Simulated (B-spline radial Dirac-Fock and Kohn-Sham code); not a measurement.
## Db³²⁺: scattering cross sections and density moments

System: the Db³²⁺ ion, [Xe] 4f14 5d5 (predicted ground configuration).

Level of theory: relativistic Hartree-Fock (Dirac-Fock) wave functions, averaged over the configuration; a B-spline atomic structure program.

* Sum of ⟨r⟩: 18.69 bohr
* Sum of ⟨r²⟩: 7.709 bohr²
* Sum of ⟨1/r⟩: 980.21 per bohr
* Langevin diamagnetic susceptibility: -6.11 × 10⁻⁶ cm³/mol
* Lamb shielding (α²/3)Σ⟨1/r⟩: 17400 ppm

Coherent scattering is the Thomson cross section weighted by f₀², without anomalous dispersion; incoherent scattering is Klein-Nishina weighted by S. The Lamb formula is the non-relativistic shielding expression. Electron correlation is left out. A dash stands where the photon energy is too low for the impulse approximation behind that column.

| hν (keV) | coherent (b) | incoherent (b) | incoherent per electron (b) |
| --- | --- | --- | --- |
| 1 | 3527 | – | – |
| 8.0478 | 2682 | 4.486 | 0.0615 |
| 17.4793 | 1505 | 11.31 | 0.155 |
| 20 | 1308 | 12.77 | 0.175 |
| 50 | 400.3 | 22.62 | 0.310 |
| 200 | 42.12 | 25.75 | 0.353 |
| 500 | 8.073 | 20.09 | 0.275 |
| 1000 | 2.185 | 15.10 | 0.207 |

Incoherent scattering overtakes coherent scattering between 200 and 500 keV.

Values without a named source are computed, but for edge energies of neutral atoms, which are taken from tables.
